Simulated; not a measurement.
The numbers below are computed, except where a source is named.
Coulomb parameter of the 5f shell of the plutonium ion Pu2+ in the model configuration [Rn] 5f4.5 7s1.5, as a second difference U = [E(n + 0.25) + E(n - 0.25) - 2 E(n)] / (0.25)^2 with all orbitals relaxed. "Bare": the charge of the atom changes with n. "Screened": the 7s shell takes up the change at fixed total charge, which measures U(5f,5f) + U(7s,7s) - 2 U(5f,7s). Level of theory: Dirac Kohn-Sham, BLYP, spin-unpolarised, spherical densities, finite nucleus; open shells are shared between the two j in proportion to 2j + 1; Fermi nuclear charge, rms radius 5.8948 fm (a radial shooting solver on a logarithmic mesh with Libxc functionals).

case	configuration	E - E(n) (eV)
start	[Rn] 5f4.5 7s1.5	0.000
bare +0.25	[Rn] 5f4.75 7s1.5	-5.193
bare -0.25	[Rn] 5f4.25 7s1.5	6.030
screened +0.25	[Rn] 5f4.75 7s1.25	-1.241
screened -0.25	[Rn] 5f4.25 7s1.75	1.490

U(bare) = 13.400 eV, U(screened by 7s) = 3.998 eV.

Time and hardware: 5 timed runs behind this needed 0.18 to 0.19 s of wall time each (median 0.18 s), on one thread of Arm Neoverse V2. The hosts were shared with other jobs, which can slow a run.
